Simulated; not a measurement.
Reactions of CH6OSi, SMILES `CO[SiH3]`.

Calculated with an electronic-structure code (gas phase, PBE0-D4/def2-TZVP geometries, no zero-point term in ΔE). CCSD(T)/CBS adds triple-zeta CCSD(T) − MP2 to the extrapolated MP2 energy (def2 sets, frozen cores). This one scheme is used for every species. Functionals use def2-TZVPP. No spin–orbit coupling; open shells (•) take unrestricted orbitals. Elements past krypton have def2 core potentials. For Ga, Hf, Sc outer-core shells are correlated without core-valence functions, which leaves a few kJ/mol of doubt a bond. Scalar relativity is left out up to krypton. One conformer a species, not always the lowest.

```csv
reaction,CCSD(T)/CBS(def2) (kJ/mol)
`CO[SiH3]` + `CC(N)N` → `CC(N)N[SiH3]` + CH₃OH,?
`CO[SiH3]` + `[OH]`• → `CO[SiH2]`• + H₂O,?
`CO[SiH3]` + `OC(F)CF` → `OC(F)([SiH3])CF` + CH₃OH,116
`CO[SiH3]` + `[NH2][Sc]([OH])[O][SiH3]` → `[NH2][Sc]([O][SiH3])[O][SiH3]` + CH₃OH,-27
`CO[SiH3]` + `[OH][Ga]([Cl])[Cl]` → `[SiH3][O][Ga]([Cl])[Cl]` + CH₃OH,-11
`CO[SiH3]` + `C[O][Hf]([NH2])([OH])[OH]` → `C[O][Hf]([NH2])([OH])[O][SiH3]` + CH₃OH,?
`CO[SiH3]` + `CB1CN1` → `CB1CN1[SiH3]` + CH₃OH,13
`CO[SiH3]` + `S[Si]S` → `CS[Si]S` + `O[SiH3]`,-47
`CO[SiH3]` + `CS[SiH](N)F` → `CS[SiH](F)[SiH3]` + `CON`,383
`CO[SiH3]` + `S[SiH]1CC1` → `CS[SiH]1CC1` + `O[SiH3]`,-43
```

Q: Fill in the missing values. (Estimate.)

A: the program gave: `CO[SiH3]` + `CC(N)N` → `CC(N)N[SiH3]` + CH₃OH: +42.0 kJ/mol; `CO[SiH3]` + `[OH]`• → `CO[SiH2]`• + H₂O: -118.7 kJ/mol; `CO[SiH3]` + `C[O][Hf]([NH2])([OH])[OH]` → `C[O][Hf]([NH2])([OH])[O][SiH3]` + CH₃OH: -32.1 kJ/mol.

Largest T1 diagnostic: 0.015, for `S[Si]S`.

Wall times of runs on species here (2 to 16 atoms): PBE0-D4/def2-TZVPP single point (25 runs), 0.2 to 8 s each on 2 to 4 threads, plus one NVIDIA H100 GPU for 4 of the runs; PBE0-D4/def2-TZVP vibrational analysis (19 runs), 0.8 s to 3.5 min each on 2 to 4 threads, plus one NVIDIA H100 GPU for 4 of the runs. They ran on various AMD EPYC, Arm Neoverse and Intel Xeon processors (where recorded). Some hosts and some GPUs were shared with other jobs. The program was a development build.
